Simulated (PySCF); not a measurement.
Bonds: Cu1-C2 1.830 Å, Cu1-I4 2.390 Å, C2-O3 1.129 Å.

Geometry: PBE0-D3(BJ)/def2-SVP; GIAO absolute shieldings from PySCF, gas phase, scalar relativity only through the core potential, averaged over equivalent atoms.

At PBE0/pcSseg-1 (pcSseg-2 on Cu, def2-TZVP on I) (157 basis functions, 14 s wall time on 1 thread of an Arm Neoverse V1, shared host):
| atoms | σ (ppm) |
| --- | --- |
| Cu1 | 900.0 |
| C2 | 18.6 |
| O3 | -30.7 |

What do these become at PBE/pcSseg-1 (pcSseg-2 on Cu, def2-TZVP on I)?

## Answers


```json
{"atoms": "Cu1", "σ at PBE/pcSseg-1 (pcSseg-2 on Cu, def2-TZVP on I)": "641.7", "change": "-258.3"}
{"atoms": "C2", "σ at PBE/pcSseg-1 (pcSseg-2 on Cu, def2-TZVP on I)": "30.0", "change": "+11.4"}
{"atoms": "O3", "σ at PBE/pcSseg-1 (pcSseg-2 on Cu, def2-TZVP on I)": "-7.1", "change": "+23.6"}
```

The largest change is at Cu1 (Cu bonded to C, I). Cost: 157 basis functions, 23 s wall time on 1 thread of an Arm Neoverse V1, shared host.

I is described by an effective core potential, so it has no shielding of its own here; spin–orbit effects on the atoms bonded to it, which can be large, are absent, and the values of these neighbours are rough.
